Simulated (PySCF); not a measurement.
# Cu(CO)F: computed shieldings and shifts

Cu(CO)F, CCuFO, point group C∞v.

Bonds: Cu1-C2 1.785 Å, Cu1-F4 1.740 Å, C2-O3 1.131 Å.

GIAO calculations in PySCF 2.14 on the PBE0-D3(BJ)/def2-SVP structure: isolated species, non-relativistic, equivalent atoms averaged; basis pcSseg-1 (pcSseg-2 on Cu).

(1) Give the isotropic shieldings (ppm) with B3LYP, PBE, PBE0.

(2) And the chemical shifts, against references computed in the same way?

(3) Which part of the shielding of Cu1 depends on the functional?

(4) What couplings does PBE/pcJ-1 (pcSseg-1 on Cu) give?

Results:

(1) 
| atoms | environment | B3LYP | PBE | PBE0 |
| --- | --- | --- | --- | --- |
| Cu1 | Cu bonded to C, F | 612 | 468 | 644 |
| F4 | fluorine bonded to Cu | 378.0 | 326.0 | 392.7 |
| O3 | oxygen bonded to C | -39.9 | -21.2 | -39.5 |
| C2 | carbon bonded to Cu, O | 4.1 | 17.3 | 7.5 |
| HOMO–LUMO gap (eV) | – | 5.43 | 3.57 | 5.88 |

(2) 
| atoms | nucleus, reference | B3LYP | PBE | PBE0 |
| --- | --- | --- | --- | --- |
| F4 | 19F, CFCl3 | -206.1 | -181.3 | -215.4 |
| O3 | 17O, H2O | 373.9 | 355.8 | 374.1 |
| C2 | 13C, TMS | 175.1 | 162.7 | 176.9 |

(3) Diamagnetic: B3LYP 2404, PBE 2404, PBE0 2405 ppm; paramagnetic: B3LYP -1792, PBE -1936, PBE0 -1761 ppm. The diamagnetic part, set mainly by inner electrons, hardly moves; the paramagnetic part goes with low-lying magnetically allowed excitations and carries the spread.

(4) 1J(C2,O3) = 23.4, 2J(C2,F4) = 69.3, 3J(O3,F4) = -71.5 Hz (averaged over equivalent pairs; isotopes 13C, 17O, 19F).

Unscaled 19F shifts against computed CFCl3 carry errors that often reach 10 to 50 ppm. Unscaled 17O shifts of doubly bonded oxygen tend to come out too high, by tens of ppm or more. Experimental scales use liquid or dissolved standards, which lie at an offset from isolated H2O (liquid H2O: subtract about 36 ppm).

Wall times with 4 atoms in the input: B3LYP/pcSseg-1 Cu:pcSseg-2 NMR shielding, 6.9 s; PBE/pcJ-1 Cu:pcSseg-1 indirect spin-spin coupling, 9.1 s; PBE0/pcSseg-1 Cu:pcSseg-2 NMR shielding, 9.5 s; PBE/pcSseg-1 Cu:pcSseg-2 NMR shielding, 11 s. They ran on one thread (processor not recorded). This isn't a like-for-like benchmark.
